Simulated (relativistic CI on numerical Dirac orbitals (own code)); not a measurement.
# Bk45+: computed level list

Calculated at this level of theory: Dirac-Coulomb-Breit CI, orbitals from a KLI potential per configuration, a model potential for QED, unscaled Slater integrals (own radial code, finite nucleus).

CI space (outside the closed core [Ar] 3d10 4p6 4d10): 4s2 4f6, 4s2 4f5 5s, 4s2 4f5 5p, 4s 4f7, 4s2 4f5 6s. Levels of other configurations are missing.

The lowest level is 4s2 4f6 3P_0, with 42 % of that term; Hund's rules for 4s2 4f6 give 7F with J = 0, of which the calculation keeps J, while another term leads.

| No. | Configuration | Term | J | E (cm⁻¹) | % | Next component (%) | Lifetime (s) |
| --- | --- | --- | --- | --- | --- | --- | --- |
| 1 | 4s2 4f6 | 3P | 0 | 0 | 42 | 40 5D |  |
| 2 | 4s2 4f6 | 5D | 1 | 111869 | 53 | 29 7F | 1.77e-05 |
| 3 | 4s2 4f6 | 7F | 2 | 169646 | 34 | 28 5D | 1.23e-04 |
| 4 | 4s2 4f6 | 3H | 6 | 179911 | 20 | 18 3K |  |
| 5 | 4s2 4f6 | 7F | 3 | 197026 | 26 | 13 3F | 1.27e-03 |
| 6 | 4s2 4f6 | 7F | 4 | 215408 | 20 | 17 5G | 4.87e-03 |
| 7 | 4s2 4f6 | 5G | 5 | 220247 | 18 | 15 3H | 1.29e-03 |
| 8 | 4s2 4f6 | 7F | 0 | 249650 | 59 | 23 3P | 5.70e-06 |
| 9 | 4s2 4f6 | 7F | 2 | 270481 | 21 | 20 3F | 9.03e-06 |
| 10 | 4s2 4f6 | 5G | 6 | 284462 | 26 | 23 5L | 1.97e-05 |
| 11 | 4s2 4f6 | 7F | 3 | 291976 | 35 | 23 3G | 1.71e-05 |
| 12 | 4s2 4f6 | 7F | 1 | 303160 | 35 | 22 3P | 1.15e-05 |
| 13 | 4s2 4f6 | 7F | 4 | 309731 | 35 | 24 3H | 2.30e-05 |
| 14 | 4s2 4f6 | 5L | 7 | 311992 | 31 | 28 3K | 2.36e-05 |
| 15 | 4s2 4f6 | 7F | 5 | 316059 | 30 | 22 3I | 2.27e-05 |
| 16 | 4s2 4f6 | 3M | 10 | 330448 | 33 | 21 1N |  |
| 17 | 4s2 4f6 | 5D | 2 | 332641 | 30 | 19 5F | 2.67e-05 |
| 18 | 4s2 4f6 | 3H | 5 | 332682 | 20 | 18 3I | 2.00e-05 |
| 19 | 4s2 4f6 | 3K | 8 | 338150 | 23 | 21 5L | 3.39e-03 |
| 20 | 4s2 4f6 | 3F | 3 | 345509 | 21 | 17 5G | 6.04e-05 |
| 21 | 4s2 4f6 | 5H | 4 | 347350 | 24 | 14 5G | 6.50e-05 |
| 22 | 4s2 4f6 | 5G | 2 | 352763 | 29 | 19 3P | 1.07e-05 |
| 23 | 4s2 4f6 | 3M | 9 | 356270 | 28 | 22 5L | 3.70e-03 |
| 24 | 4s2 4f6 | 3H | 6 | 356886 | 15 | 14 5H | 1.15e-04 |
| 25 | 4s2 4f6 | 3G | 4 | 363549 | 22 | 17 5H | 5.75e-05 |
| 26 | 4s2 4f6 | 3H | 5 | 368684 | 25 | 20 5I | 3.33e-05 |
| 27 | 4s2 4f6 | 5G | 3 | 368899 | 20 | 17 5H | 1.16e-05 |
| 28 | 4s2 4f6 | 3I | 6 | 372442 | 24 | 21 3H | 3.24e-05 |
| 29 | 4s2 4f6 | 3K | 7 | 376073 | 24 | 17 3L | 2.10e-04 |
| 30 | 4s2 4f6 | 5I | 6 | 380573 | 19 | 17 3I | 5.88e-05 |
| 31 | 4s2 4f6 | 3L | 8 | 380654 | 27 | 22 5K | 6.10e-04 |
| 32 | 4s2 4f6 | 3H | 4 | 389538 | 25 | 21 3G | 1.64e-05 |
| 33 | 4s2 4f6 | 5D | 0 | 399091 | 64 | 18 3P | 1.81e-05 |
| 34 | 4s2 4f6 | 3I | 7 | 402603 | 20 | 19 5H | 1.52e-04 |
| 35 | 4s2 4f6 | 3H | 5 | 404893 | 22 | 17 5H | 4.19e-05 |
| 36 | 4s2 4f6 | 5G | 2 | 408858 | 34 | 19 3F | 5.52e-05 |
| 37 | 4s2 4f6 | 3G | 3 | 409755 | 17 | 16 5G | 2.16e-05 |
| 38 | 4s2 4f6 | 3K | 8 | 421821 | 35 | 29 5I | 1.40e-04 |
| 39 | 4s2 4f6 | 3F | 4 | 423785 | 30 | 14 7F | 1.45e-05 |
| 40 | 4s2 4f6 | 7F | 6 | 425154 | 23 | 18 3H | 8.76e-06 |
| 41 | 4s2 4f6 | 3D | 1 | 427201 | 27 | 26 7F | 4.56e-06 |
| 42 | 4s2 4f6 | 3F | 3 | 432382 | 27 | 21 5F | 7.42e-06 |
| 43 | 4s2 4f6 | 3F | 4 | 438396 | 28 | 16 5F | 2.80e-05 |
| 44 | 4s2 4f6 | 3G | 5 | 440957 | 27 | 17 5F | 2.47e-05 |
| 45 | 4s2 4f6 | 5G | 2 | 447750 | 30 | 18 7F | 7.85e-06 |

Energies count from the lowest computed level; lifetimes are radiative, by E1, M1, E2, M2 decay to levels of this space only; some are left blank where a channel outside the calculation adds to the decay or the decay crosses a small, uncertain gap.

The mean weight of the leading LS term, summed over parents, in these 45 levels is 28 %, and that of the leading jj configuration (from the same eigenvectors) 81 %, so jj coupling describes them better and the LS labels are nominal.

At this charge energies of transitions that change n are usually good to better than 1 %, and those within a shell (Δn = 0) to a few per cent.

LS names give the leading component of a level, which can be under half, so a name can repeat, a term be missing and a line seem to break the LS rules.

Run time: the calculation behind this needed 3.3 s on one thread (processor not recorded).
